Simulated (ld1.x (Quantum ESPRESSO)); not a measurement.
**Scattering properties, ultrasoft potential for Po (Z = 84)**

ld1.x (Quantum ESPRESSO) 7.5 input, shortened:

```
&input
   title='Po', zed=84., rel=1, dft='PBE', iswitch=3,
   config='[Xe] 4f14 5d10 6s2 6p4'
 /
 &inputp
   pseudotype=3, tm=.true., lloc=-2, rcloc=1.74,
   nlcc=.true., rcore=1.20
 /
4
6S  1  0   2.00   0.00  1.80  2.34  0.0
6S  1  0   0.00  -0.45  1.80  2.34  0.0
6P  2  1   4.00   0.00  1.96  2.62  0.0
6P  2  1   0.00   2.00  1.96  2.62  0.0
 &test
   configts(1)='6s2 6p4'
 /
```

The phase is arctan(r·u′/u) with u = r·R(r), unwrapped; energies in Ry, scanned from -3 to 5 Ry. A pole is an energy at which the radial function vanishes at the test radius. The pseudo phase is shifted by a multiple of π to meet the all-electron one at the reference energy, and phase errors are pseudo minus all-electron; the curves can meet again beyond the range given. Levels narrower than the energy grid can be missing from the lists of poles.

**Question.** For each channel, where are the poles, and over which energies does the pseudopotential scatter like the atom?

**Answer.**

```csv
channel,radius (bohr),reference energy (Ry),"poles, all-electron","poles, pseudo",unbroken range about the reference energy with phases within 0.05 rad,phase error 1 Ry above the reference energy (rad)
s,2.86,-1.24,-0.65,"-0.65, 3.31",below 2.0,+0.000
p,2.86,-0.41,0.89,0.88,below 4.1,-0.001
```

Note: ghost state, extra bound levels that the all-electron valence spectrum of the same l lacks: d at -4.1 eV. A true bound ghost makes a file unfit for plane-wave use.

Phases in the s channel:

```csv
E (Ry),all-electron,pseudo
-3.00,1.296,1.296
-2.76,1.268,1.268
-2.52,1.229,1.229
-2.28,1.169,1.169
-2.04,1.062,1.062
-1.80,0.823,0.822
-1.56,0.079,0.079
-1.32,-0.981,-0.981
-1.08,-1.357,-1.357
-0.84,-1.504,-1.504
-0.60,-1.584,-1.584
-0.36,-1.638,-1.638
-0.12,-1.680,-1.680
0.12,-1.717,-1.717
0.36,-1.752,-1.752
0.60,-1.790,-1.790
0.84,-1.833,-1.833
1.08,-1.884,-1.885
1.32,-1.952,-1.954
1.56,-2.048,-2.053
1.80,-2.196,-2.212
2.04,-2.448,-2.496
2.28,-2.885,-3.019
2.52,-3.465,-3.676
2.76,-3.913,-4.121
3.00,-4.171,-4.385
3.24,-4.321,-4.615
3.48,-4.416,-5.368
3.72,-4.482,-7.298
3.96,-4.529,-7.537
4.20,-4.566,-7.626
4.44,-4.595,-7.678
4.68,-4.619,-7.715
4.92,-4.639,-7.743
```

The phases are scanned on a grid, which can step over a narrow ghost, so a range of agreement may be shorter than given.

Timing: the run behind this needed 1.6 s of wall time on one thread (processor not recorded).
